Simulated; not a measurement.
# Counterpoise correction, worked out

The pair of SiH4 (SMILES [SiH4], atoms 1–5) and CH2F2 (SMILES FCF, atoms 6–10), both closed shells, in one local arrangement (a lower one may exist), relaxed at PBE0-D4/def2-TZVP:

```
atom    x (Å)    y (Å)    z (Å)
 Si1  -0.0354  -0.0366  -1.9475
  H2   1.1019   0.3238  -1.0615
  H3  -0.2430  -1.5054  -1.9150
  H4   0.2924   0.3816  -3.3353
  H5  -1.2623   0.6631  -1.4966
  F6  -0.5248   1.2092   1.7849
  C7   0.0880   0.0246   1.9969
  F8  -0.5320  -0.9193   1.2507
  H9   1.1287   0.1015   1.6711
 H10  -0.0136  -0.2426   3.0522
```

Computed with an electronic-structure code (basis: def2-TZVPPD); correlated methods freeze the cores.

CCSD(T) total energies in eV:

| system | geometry | basis functions | energy |
| --- | --- | --- | --- |
| pair | pair | all | -14426.24452 |
| SiH4 | as in the pair | all (partner as ghosts) | -7930.39141 |
| CH2F2 | as in the pair | all (partner as ghosts) | -6495.80617 |
| SiH4 | as in the pair | its own | -7930.38475 |
| CH2F2 | as in the pair | its own | -6495.79780 |
| SiH4 | free (PBE0-D4 minimum) | its own | -7930.38544 |
| CH2F2 | free (PBE0-D4 minimum) | its own | -6495.79740 |

**Question.** Work out the interaction energy with and without the counterpoise correction, the superposition error, and the binding energy from the relaxed fragments.

**Answer.** Without correction: -14426.24452 − (-7930.38475) − (-6495.79780) = -0.06197 eV.
With correction (each fragment in the whole basis): -14426.24452 − (-7930.39141) − (-6495.80617) = -0.04694 eV = -1.08 kcal/mol.
The superposition error is the difference, 0.01503 eV, 24 % of the uncorrected value: each fragment borrows its partner's functions.
Deformation from the free shapes: 0.00069 eV for SiH4 and -0.00040 eV for CH2F2 (a small negative value is possible, since the free shapes are minima of another method).
Binding energy from relaxed fragments: -0.04694 + 0.00069 + (-0.00040) = -0.04665 eV = -1.08 kcal/mol (electronic, without zero-point energy; negative means bound). For comparison, the corrected interaction energy by CCSD(T) at an estimated basis limit (MP2 extrapolated from triple and quadruple zeta, plus CCSD(T) − MP2 in triple zeta) is -0.053 eV; triple zeta with the correction binds less.

The T1 diagnostic stays at or below 0.012.

For scale, one of the runs: CCSD(T)/def2-TZVPPD, 267 basis functions, launched by `dft run in.yaml --threads 4 --pin off --events-out ev --progress --plain --max-ram 9574MiB`. The run took 4.4 min on 4 CPU threads of an Arm Neoverse N1 (shared host), with 6.8 GiB of host memory at its peak.
